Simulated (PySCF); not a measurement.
C6H8F3P.
Structure used (PBE0-D3(BJ)/def2-SVP), in Å, numbered top down from 1:
```xyz
18
C6H8F3P angstrom
C      0.0684    1.8371    1.2000
P      0.3200    0.3179    0.5620
C      1.8795   -0.5692    0.1641
F      2.3376   -1.4554    1.0574
C      2.6261   -0.3032   -0.9109
F      2.2530    0.5548   -1.8272
F      3.7841   -0.8398   -1.1825
C     -0.7856   -1.0664    0.9346
C     -0.9325   -0.5246   -0.4757
C     -2.1823    0.2169   -0.8654
H      0.2476    2.6856    0.5349
H      0.2844    1.9703    2.2629
H     -0.3333   -2.0528    1.0734
H     -1.5854   -0.8218    1.6400
H     -0.4969   -1.1595   -1.2554
H     -2.0406    0.7537   -1.8147
H     -2.4493    0.9542   -0.0944
H     -3.0220   -0.4859   -0.9895
```

Computed with PySCF at PBE0/pcSseg-1, non-relativistic, on one gas-phase PBE0-D3(BJ)/def2-SVP geometry that isn't relaxed in the solvent. The solvent is an IEF-PCM continuum (Bondi radii, 1.10 Å for H, scaled by 1.2). The model holds no explicit solvent molecules, cavitation or dispersion.

| run | E − E(gas) (kcal/mol) | HOMO (eV) | HOMO–LUMO gap (eV) | dipole (D) |
| --- | --- | --- | --- | --- |
| gas | 0.00 | -5.58 | 5.20 | 2.29 |
| P | -4.06 | -5.70 | 5.40 | 3.09 |
| Q | -3.36 | -5.67 | 5.36 | 2.94 |

The runs were made in chloroform and dichloromethane. Which run belongs to which solvent?

P = dichloromethane, Q = chloroform. The dielectric constants are 4.711 (chloroform), 8.93 (dichloromethane), and the energy falls further as ε rises. In this model the ground state sees the solvent through ε alone.

How constant is the ratio of the lowering to (ε − 1)/(2ε + 1)?

```tsv
solvent	(ε − 1)/(2ε + 1)	E − E(gas) (kcal/mol)	ratio (kcal/mol)	polarisation term (kcal/mol)
chloroform	0.356	-3.36	-9.4	-3.75
dichloromethane	0.420	-4.06	-9.6	-4.66
```

The ratio changes by +2.3 % in size from chloroform to dichloromethane. The polarisation term is half the interaction of the solute with the induced surface charges.

Time and hardware: 3 timed runs behind this (PBE0/pcSseg-1 NMR shielding; inputs of 18 atoms) took 72 to 77 s of wall time each, on one thread of Arm Neoverse N1. The hosts were shared with other jobs, which can slow a run.
